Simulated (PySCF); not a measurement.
Magnetic susceptibility: fac-Mn(CN)(CO)3(dadH) (N#[C][Mn]1(<-[C-]#[O+])(<-[C-]#[O+])(<-[C-]#[O+])<-[NH]=CC=[NH]->1, C$_{6}$H$_{4}$MnN$_{3}$O$_{3}$)

Cartesian coordinates in Å; atom numbers follow the order of the lines, from 1:
```xyz
17

Mn   -0.485   -0.486   -0.172
C    -0.544   -0.557    1.773
N    -0.479   -0.498    2.914
C    -0.601   -0.587   -1.955
O    -0.690   -0.663   -3.092
N     1.442   -0.290   -0.051
C     1.916    0.916    0.089
C     0.916    1.915    0.096
N    -0.290    1.440   -0.041
H     2.157   -1.022   -0.049
H     2.973    1.135    0.192
H     1.134    2.972    0.203
H    -1.024    2.154   -0.030
C    -2.272   -0.407   -0.023
O    -3.409   -0.336    0.098
C    -0.405   -2.274   -0.035
O    -0.339   -3.412    0.081
```

Theory: GIAO PBE/def2-SVP (def2-TZVP on Mn) magnetisability, rotational g tensor and spin-rotation constants, non-relativistic, gas phase (PySCF 2.14.0). Geometry: GFN2-xTB.

What are the magnetisability and the molar susceptibility?

Isotropic -1378 × 10⁻³⁰ J/T², or -83.0 × 10⁻⁶ cm³/mol; principal values -1931, -1273, -929 × 10⁻³⁰ J/T², anisotropy 882 × 10⁻³⁰ J/T² (root of half the summed squared differences of the principal values). The susceptibility is in cgs units.

Split it along the inertial axes a, b, c into diamagnetic and paramagnetic parts about the centre of mass, with the quadrupole moment.


| axis | χ (10⁻⁶ cm³/mol) | diamagnetic (10⁻⁶ cm³/mol) | paramagnetic (10⁻⁶ cm³/mol) | summed x² of all electrons (Å²) | quadrupole Θ (D Å) |
| --- | --- | --- | --- | --- | --- |
| a | -77.3 | -1482.8 | 1405.5 | 243.0 | +17.08 |
| b | -115.7 | -1675.5 | 1559.8 | 197.6 | -30.07 |
| c | -55.9 | -1869.2 | 1813.3 | 151.9 | +12.99 |

Anisotropies 2χaa − χbb − χcc = +17.1 and 2χbb − χaa − χcc = -98.1 × 10⁻⁶ cm³/mol. Θ is traceless in Buckingham's convention.

And the rotational g tensor?


```csv
axis,rotational constant (GHz),g,nuclear part,electronic part
a,0.8245,-0.0292,0.5152,-0.5444
b,0.7327,-0.0032,0.5338,-0.5369
c,0.6464,-0.0286,0.5220,-0.5506
```
Asymmetric top; isotopes 12C, 1H, 55Mn, 14N, 16O; no vibrational averaging.

Timing: the PySCF run behind this (17 atoms in its input) took 8.5 min (wall time) on one thread of Intel Xeon at 2.5 GHz, with a peak memory of 1.4 GiB. The host was shared with other jobs.
